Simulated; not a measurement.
Dispersion coefficients C6 (hartree bohr^6) between ground-configuration atoms and ions, from the Casimir-Polder integral (3/pi) of alpha_A(iw) alpha_B(iw). Method: scalar-relativistic Kohn-Sham, PBE, spin-polarised, spherical densities, finite nucleus; open shells are filled with parallel spins first (spin-orbit coupling, left out, can overturn this in heavy ions); Fermi nuclear charge, rms radius of each element as measured or else 0.836 A^(1/3) + 0.57 fm; computed with a radial shooting solver on a logarithmic mesh with Libxc functionals. Response by self-consistent Sternheimer equations with the Hartree and adiabatic LDA kernel, the relativistic mass of each level held fixed and spin-orbit coupling left out. For heavy and open-shell atoms this level of theory can miss by tens of per cent.

C6      C2+   Tc2+   Nd2+   Fr3+
C2+   6.368
Tc2+  17.19  49.77
Nd2+  19.72  57.48  66.84
Fr3+  21.85  64.00  73.91  82.52

Static polarisabilities (bohr^3): C2+ ([He] 2s2) 4.158, Tc2+ ([Kr] 4d5) 9.262, Nd2+ ([Xe] 4f4) 13.30, Fr3+ ([Hg] 6p4) 10.91. The combination rule 2 Ca Cb / ((alpha_b/alpha_a) Ca + (alpha_a/alpha_b) Cb) gives 63.84 for Fr3+-Tc2+, against 64.00 from the integral.

Run times: 4 timed runs behind this needed 0.18 to 2.1 s of wall time each, on one thread (processor not recorded).
